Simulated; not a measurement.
Values are calculated unless marked as measured or tabulated.
Correlation energies from several functionals, in hartree. Species: He [He]; Ne [Ne]; Ga3+ [Ar] 3d10. Code: a radial shooting solver on a logarithmic mesh with Libxc functionals. Model: non-relativistic Kohn-Sham, exchange-only LDA, spin-polarised, spherical densities, point nucleus. Every spin shell is full or empty, so the densities are truly spherical. Functionals are evaluated on that one density, not self-consistently.

\begin{tabular}{lrrr}
functional & He & Ne & Ga3+ \\ \hline
PW92 & -0.11055 & -0.73854 & -2.6230 \\
VWN5 & -0.11092 & -0.74209 & -2.6356 \\
Wigner & -0.095166 & -0.51439 & -1.5076 \\
PBE & -0.040776 & -0.34542 & -1.3840 \\
PBEsol & -0.051251 & -0.40698 & -1.5816 \\
LYP & -0.043400 & -0.38242 & -1.3894 \\
P86 & -0.042864 & -0.38368 & -1.5663 \\
SCAN & -0.037539 & -0.34356 & -1.3836 \\
r2SCAN & -0.037539 & -0.34572 & -1.3914 \\
Tao-Mo & -0.028407 & -0.30963 & -1.3215 \\
\end{tabular}

Timing: 3 timed runs behind this took 0.06 to 0.15 s of wall time each, on one thread (processor not recorded).
